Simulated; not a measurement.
Isomers of C$_{3}$H$_{5}$FSn, relaxed with PBE0-D4/def2-TZVP; electronic energies, one conformer each and not always the lowest. Functionals use def2-TZVPP; CBS adds triple-zeta CCSD(T) − MP2 to the MP2 limit of def2-TZVPP and def2-QZVPP.

Elements past krypton have def2 core potentials. Outer-core shells of Sn are correlated without core-valence functions. Spin–orbit coupling is left out.

Question: Order them by energy at frozen-core CCSD(T)/CBS, lowest first. (An estimate is asked.)
A. `C[C]1=[C](F)[SnH2]1`
B. `C#C[CH](F)[SnH3]`
C. `C#[C][SnH]([CH3])[F]`
D. `C=C=[C](F)[SnH3]`
E. `FC1=[CH][SnH2][CH2]1`

Answer: C (0.0 kJ/mol), E (101.6 kJ/mol), D (214.9 kJ/mol), A (222.6 kJ/mol), B (228.4 kJ/mol).

Question: How do HF/CBS(def2), PBE-D4, ωB97M-V, r2SCAN-D4 place them (kJ/mol, against `C#[C][SnH]([CH3])[F]`)? (An estimate is asked.)

Answer: The calculation gave: 
| isomer | HF/CBS(def2) | PBE-D4 | ωB97M-V | r2SCAN-D4 |
| --- | --- | --- | --- | --- |
| `C=C=[C](F)[SnH3]` | 211.6 | 157.1 | 188.0 | 174.7 |
| `C#C[CH](F)[SnH3]` | 225.0 | 191.3 | 208.7 | 205.2 |
| `C[C]1=[C](F)[SnH2]1` | 258.1 | 164.7 | 207.8 | 187.9 |
| `FC1=[CH][SnH2][CH2]1` | 128.1 | 59.5 | 85.4 | 74.7 |

Wall times of runs on species here (10 atoms): PBE-D4/def2-TZVPP single point (5 runs), 1 to 2.7 s each; CCSD(T)/def2-TZVPP single point (5 runs), 64 s to 4 min each. They ran on 4 threads of various AMD EPYC and Arm Neoverse processors (where recorded). Some hosts were shared, so the times are rough. The program was a development build.
